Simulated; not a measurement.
Results of a calculation; reference values are marked as such.
Rb II, configuration [Kr] (the NIST ground configuration). Code: a radial shooting solver on a logarithmic mesh with Libxc functionals. Model: Dirac Kohn-Sham, OLYP, spin-unpolarised, spherical densities, finite nucleus; Fermi nuclear charge, rms radius 4.2036 fm.

Unscreened Slater integrals over Kohn-Sham orbitals (cm^-1). Large and small components are both included.

integral          value
F0(4p3/2,4p3/2)  115200
F2(4p3/2,4p3/2)   60143
F0(4p3/2,4p1/2)  116430
G2(4p3/2,4p1/2)   60729
F0(4p3/2,4s1/2)  124300
G1(4p3/2,4s1/2)   82462
F0(4p3/2,3d5/2)  150690
F2(4p3/2,3d5/2)   30995
G1(4p3/2,3d5/2)  9958.5
G3(4p3/2,3d5/2)  9323.2
F0(4p1/2,4p1/2)  117700
F0(4p1/2,4s1/2)  125880
G1(4p1/2,4s1/2)   84406
F0(4p1/2,3d5/2)  153650
G3(4p1/2,3d5/2)  9793.6
F0(4s1/2,4s1/2)  136160
F0(4s1/2,3d5/2)  174010
G2(4s1/2,3d5/2)   14199
F0(3d5/2,3d5/2)  382390
F2(3d5/2,3d5/2)  184930
F4(3d5/2,3d5/2)  116740

Time and hardware: the calculation behind this needed 0.1 s of wall time on one thread (processor not recorded).
